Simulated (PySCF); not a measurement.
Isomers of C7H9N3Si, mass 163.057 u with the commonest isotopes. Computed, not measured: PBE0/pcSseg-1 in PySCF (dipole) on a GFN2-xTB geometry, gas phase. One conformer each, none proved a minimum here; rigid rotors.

Question: Order these by rotational constant B, smallest first.
A. `[nH]1nc2c(n1)cc(C)cc2[SiH3]`
B. `Cn1c2cc(ccc2nn1)[SiH3]`
C. `Cc1cccc2c([SiH3])nnn12`

Answer: B (643.5 MHz), C (734.2 MHz), A (1040 MHz).

Question: Order these by rotational constant A, smallest first.
A. `Cc1cccc2c([SiH3])nnn12`
B. `n1nn2c(ccc(c2C)[SiH3])c1`
C. `Cn1nnc2ccc([SiH3])cc21`
D. `Cc1nnc([SiH3])c(C)c1C#N`
E. `CC1=CC2=NNN=C2C([SiH3])=C1`

Answer: E (1122 MHz), D (1648 MHz), A (2005 MHz), C (2069 MHz), B (2188 MHz).

Question: Order these by dipole moment, largest first.
A. `Cn1nnc2ccc([SiH3])cc21`
B. `Cc1nnc([SiH3])c(C)c1C#N`
C. `CC1=CC2=NNN=C2C([SiH3])=C1`
D. `Cc1cccc2c([SiH3])nnn12`
E. `CC1=C([SiH3])C=CC2=CN=NN21`

Answer: D (4.47 D), E (4.14 D), A (3.74 D), B (2.18 D), C (0.73 D).

```
                   SMILES  point group  Ia (u·Å²)  Ib (u·Å²)  Ic (u·Å²)      κ  μa (D)  μb (D)  μc (D)
   Cc1cccc2c([SiH3])nnn12      near Cs     252.10     688.31     931.58  -0.74    2.93    3.38    0.03
Cc1cc([SiH3])c2n[nH]nc2c1            –     450.53     486.12     927.70   0.72    0.71    0.16    0.00
   Cn1nnc2ccc([SiH3])cc21            –     244.27     785.39    1020.68  -0.81    1.89    3.22    0.01
  Cc1nnc([SiH3])c(C)c1C#N      near Cs     306.57     691.93     986.47  -0.62    1.58    1.51    0.05
   Cc1c([SiH3])ccc2cnnn12            –     230.94     696.40     918.40  -0.79    3.49    2.22    0.05
```

Timing: 5 timed runs behind this (PBE0/pcSseg-1 NMR shielding; inputs of 20 atoms) took 47 s to 3.1 min of wall time each (median 60 s), on one thread of Arm Neoverse V2 (where recorded). Some hosts were shared with other jobs, which can slow a run.
